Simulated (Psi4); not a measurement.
H3Cl2OSiTi (SMILES [SiH3][O][Ti]([Cl])[Cl]), doublet, at a GFN2-xTB geometry (such geometries of metal compounds can be far from the true shape) (the multiplicity is a formal guess). Base run: B3LYP/STO-3G (Psi4).

The Psi4 input:
```
memory 2 GB

molecule {
0 2
Ti    0.13385518    0.12639748    0.35858986
Cl    0.27420287   -1.26758755    1.94371787
Cl    0.79158817    2.07880932    0.84103919
O    -0.45519838   -0.29537952   -1.18464084
Si   -0.99985070   -0.81141691   -2.62507650
H    -1.10617308    0.36543350   -3.49723954
H    -2.30890326   -1.43572356   -2.38179060
H    -0.00868833   -1.77835172   -3.12261939
}

set {
  basis sto-3g
  reference uks
}

energy('b3lyp')
print_variables()
```

The base run was repeated with changes; each row names its change, and settings that it needs were set with it.

| change | ΔE vs base (kcal/mol) | <S^2> | SCF cycles | dipole (D) |
|---|---|---|---|---|
| base | 0.000 | 0.753 | 9 | 4.55 |
| charge = 1; multiplicity = 3 | 204.2 | 2.008 | 12 | - |
| charge = 0; multiplicity = 4 | 174.9 | 3.754 | 13 | 5.51 |
| charge = 2; multiplicity = 2 | 455.9 | 0.759 | 12 | - |
| charge = -1; multiplicity = 1 | … | 0.000 | 8 | - |
| charge = 1; multiplicity = 1 | 117.6 | 0.000 | 10 | - |
| charge = 0; multiplicity = 6 | … | … | 37 | … |

Question: What belongs in the gaps?

Answer: 
- charge = -1; multiplicity = 1, ΔE vs base (kcal/mol): 94.2
- charge = 0; multiplicity = 6, ΔE vs base (kcal/mol): 405.7
- charge = 0; multiplicity = 6, <S^2>: 8.753
- charge = 0; multiplicity = 6, dipole (D): 5.80

Open shells are given as the SCF converged; they aren't shown to be the lowest states, and a large step between rows can be another state.

All states are at the same geometry, so the differences are vertical. Another spin state of an ion may lie lower. Anions depend strongly on diffuse functions, and one that lies above the neutral species isn't bound at this level. A row whose <S^2> is well above S(S+1) is a mixture of spin states.
